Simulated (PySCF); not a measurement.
A run for PySCF: R-BP86/LANL2DZ on H5InO2 (SMILES O.[OH][InH2]), a point of a bond scan (R = 1.442 Å).

```python
from pyscf import gto, scf, dft, mp
from pyscf.data.elements import chemcore

mol = gto.M(
    atom='''
    In    0.42006639   -0.21888565   -0.13916988
    H     0.74273881   -1.68269452    0.69630060
    H     1.37729495    0.96604287   -0.92664450
    O    -1.56394643   -0.04575380   -0.71796469
    H    -2.32747289   -1.26890318   -0.69349985
    O    -0.75308330    1.19359115    1.41674237
    H    -1.48613523    0.97470990    0.78551199
    H    -0.60795005    2.14582664    1.37558918
    ''',
    basis='lanl2dz',
    ecp={'In': 'lanl2dz'},
    charge=0, spin=0, verbose=3, max_memory=1800)
mf = dft.RKS(mol, xc='b88,p86')
mf.conv_tol = 1e-8
mf.max_cycle = 100
mf.kernel()
if not mf.converged:
    mf = mf.newton().run(mf.mo_coeff, mf.mo_occ)
```

The log:

```
converged SCF energy = -155.294392913234
```

Self-consistency was reached.

Cost: very roughly 5 core-seconds.
